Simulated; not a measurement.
Results of a calculation; reference values are marked as such.
Species: Am69+. Configuration: [Ar] 3d8 (the NIST ground configuration). Code: a radial shooting solver on a logarithmic mesh with Libxc functionals. Model: Dirac Kohn-Sham, exchange-only PBE, spin-unpolarised, spherical densities, finite nucleus; open shells fill j = l - 1/2 first; Fermi nuclear charge, rms radius 5.9048 fm.

Radial electron density D(r) = 4 pi r^2 rho(r):

| r (bohr) | D(r) (e/bohr) |
|---|---|
| 0.001731 | 52.21 |
| 0.001936 | 59.05 |
| 0.002148 | 65.93 |
| 0.002403 | 73.86 |
| 0.002666 | 81.64 |
| 0.002982 | 90.39 |
| 0.003309 | 98.72 |
| 0.003701 | 107.7 |
| 0.004107 | 116.0 |
| 0.004593 | 124.4 |
| 0.005097 | 131.5 |
| 0.005701 | 138.2 |
| 0.006326 | 143.1 |
| 0.007075 | 146.8 |
| 0.007851 | 148.5 |
| 0.008781 | 148.4 |
| 0.009744 | 146.7 |
| 0.0109 | 143.2 |
| 0.01209 | 139.1 |
| 0.01353 | 134.4 |
| 0.01501 | 130.6 |
| 0.01679 | 128.2 |
| 0.01863 | 128.3 |
| 0.02083 | 131.5 |
| 0.02312 | 137.6 |
| 0.02586 | 146.9 |
| 0.02869 | 156.9 |
| 0.03209 | 167.1 |
| 0.03561 | 174.1 |
| 0.03983 | 176.9 |
| 0.0442 | 173.9 |
| 0.04943 | 164.9 |
| 0.05485 | 152.7 |
| 0.06135 | 138.8 |
| 0.06808 | 128.5 |
| 0.07614 | 123.3 |
| 0.08449 | 124.6 |
| 0.0945 | 130.8 |
| 0.1049 | 137.2 |
| 0.1173 | 139.3 |
| 0.1301 | 133.3 |
| 0.1456 | 116.9 |
| 0.1615 | 94.49 |
| 0.1807 | 67.39 |
| 0.2005 | 44.05 |
| 0.2242 | 24.45 |
| 0.2488 | 12.40 |
| 0.2783 | 5.100 |
| 0.3088 | 1.904 |
| 0.3454 | 0.5441 |
| 0.3832 | 0.1398 |
| 0.4286 | 0.02560 |
| 0.4756 | 0.004164 |

D(r) has 3 maxima, at r = 0.00830, 0.0395, 0.115 bohr, and minima at 0.0176, 0.0780 bohr, inside which lie 2.11, 11.14 electrons.

The run behind this took 0.07 s of wall time on one thread (processor not recorded).
